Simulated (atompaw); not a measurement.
Mg: PAW (atompaw) pseudisation with PBEsol, scalar-relativistic reference atom.

Input for atompaw 4.2.0.5:

```
Mg 12
GGA-PBESOL scalarrelativistic loggrid 1500 logderivrange -8 5 326
3 3 0 0 0 0
3 1 0
0 0 0
c
v
v
v
v
1
1.10 1.05 0.90 0.85
n
n
custom polynom2 7 10 vanderbiltortho sinc
bessel
0.85
1.10
0.85
1.10
PWSCFOUT
UPFDX 0.0125d0 UPFXMIN -7.d0 UPFZMESH 12.d0
END
```

Command:

```bash
atompaw < Mg.input > Mg.log
```

The program printed (summary file):

```
Completed calculations for Mg (AE)

 Exchange-correlation type: GGA, Perdew-Burke-Ernzerhof modified (PBEsol)

 Radial integration grid is logarithmic
 r0 =   6.5145318E-04 h =   7.8174382E-03   n =      1500 rmax =   8.0000000E+01

 Scalar relativistic calculation

 AEatom converged in  30 iterations
   nz     =  12.00
   delta  =       2.445662254145E-15

 All Electron Orbital energies:
  n  l      occupancy      energy
  1  0      2.0000000E+00 -9.2361483E+01
  2  0      2.0000000E+00 -5.8500054E+00
  3  0      2.0000000E+00 -3.4392983E-01
  2  1      6.0000000E+00 -3.4214403E+00
  3  1      0.0000000E+00 -9.5941070E-02

 Total energy
   Total                    :     -399.68075703286763

 ---
 Completed calculations for Mg (SC)

 Exchange-correlation type: GGA, Perdew-Burke-Ernzerhof modified (PBEsol)

 Radial integration grid is logarithmic
 r0 =   6.5145318E-04 h =   7.8174382E-03   n =      1500 rmax =   8.0000000E+01

 Scalar relativistic calculation

 SCatom converged in   3 iterations
   nz     =  12.00
   delta  =       1.690832999088E-17

 Valence Electron Orbital energies:
  n  l      occupancy      energy
   2  0      2.0000000E+00 -5.8500054E+00
   3  0      2.0000000E+00 -3.4392984E-01
   2  1      6.0000000E+00 -3.4214403E+00
   3  1      0.0000000E+00 -9.5941070E-02

 Total energy
   Total                    :     -399.68075703513944
   Valence                  :     -140.39617802953748

 PAW parameters:
       lmax =            1
         rc =    1.1023980993389295
        irc =          952
   rc_shape =    1.0518545975872939
    rc_vloc =   0.89951577146663542
    rc_core =   0.85158028591335067
   Vloc: truncated form - Vps(r)=A.sin(qr)/r for r<rc
   Projector type: improved polynomial pseudization + Vanderbilt ortho.
   Sinc^2 compensation charge shape zeroed at   1.0519E+00

 Number of basis functions     4
 No.   n  nodes  l      Energy         Cp coeff         Occ
  1    2    1    0   -0.5850005E+01  0.4128035E+00  0.2000000E+01
  2    3    2    0   -0.3439298E+00  0.4437704E+02  0.2000000E+01
  3    2    0    1   -0.3421440E+01  0.1737139E+01  0.6000000E+01
  4    3    1    1   -0.9594107E-01  0.5599245E+04  0.0000000E+00

 Eigenvalues of overlap operator (in the basis of projectors):
    1        1.33487286E+00
    2        2.16967964E+00
    3        9.69658295E+04
    4        2.44621273E+14

 Orbital leakage outside PAW augmentation regions
   orb  is_core?  %out_of_sphere
   1 0    T           0.00
   2 0    F          10.34
   3 0    F          97.61
   2 1    F          12.69
   3 1    F          98.82

 Summary of PAW energies
   Total valence energy     :   -140.39624003926627
   Smooth energy            :     64.62249606701921
   One center               :   -205.01873610628550
   Smooth kinetic           :     50.85858423635698
   Vloc energy              :      3.53203433318817
   Smooth exch-corr         :     -7.26179890608957
   One-center xc            :    -24.49707914438977
```

The run took about 3.2 s on one core of a shared server CPU.
